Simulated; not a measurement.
Values are calculated unless marked as measured or tabulated.
All-electron atom: the thorium ion Th5+ in [Hg] 6p5 (the NIST ground configuration). Code: a radial shooting solver on a logarithmic mesh with Libxc functionals. Model: scalar-relativistic Kohn-Sham, SCAN, spin-polarised, spherical densities, finite nucleus; open shells are filled with parallel spins first (spin-orbit coupling, left out, can overturn this in heavy ions); meta-GGA in the generalised Kohn-Sham scheme; Fermi nuclear charge, rms radius 5.7848 fm.

Normalised radial functions P(r) = r R(r), r in bohr:

```
   r/bohr * 5d down, o 6p up, + 6p down (the largest magnitude, 1.15, reaches the edge; | marks zero, & curves that meet)
 0.002076                             &
 0.002791                             &
 0.003723                             &
 0.005005                             *&
 0.006675                             *&
 0.008975                             *&
  0.01197                             * &
  0.01597                             |* &
  0.02146                             |*  &
  0.02863                             |  *&
  0.03849                             |   &*
  0.05134                             | &    *
  0.06902                            &|         *
  0.09206                        &    |          *
   0.1238                        &    |       *
   0.1651                            &|
   0.2219                 *           |    &
    0.296             *               |       &
    0.398                       *     &
   0.5308                   o+        |           *
   0.7137                   &         |                         *
   0.9519                             | &                        *
     1.28                             |                &
    1.707                             |      *             &
    2.295                             | *            &
    3.061                             *     &
    4.115                             *&
    5.489                             &
```

5d down: eigenvalue -139.22 eV, 2 radial nodes at r = 0.161, 0.443 bohr, <r> = 0.924 bohr, 90 % of the charge inside 1.34 bohr. 6p up: eigenvalue -68.194 eV, 4 radial nodes at r = 0.0612, 0.174, 0.403, 0.923 bohr, <r> = 1.76 bohr, 90 % of the charge inside 2.48 bohr. 6p down: eigenvalue -66.933 eV, 4 radial nodes at r = 0.0612, 0.174, 0.403, 0.922 bohr, <r> = 1.77 bohr, 90 % of the charge inside 2.49 bohr.

Cost: the calculation behind this took 0.38 s of wall time on one thread (processor not recorded).
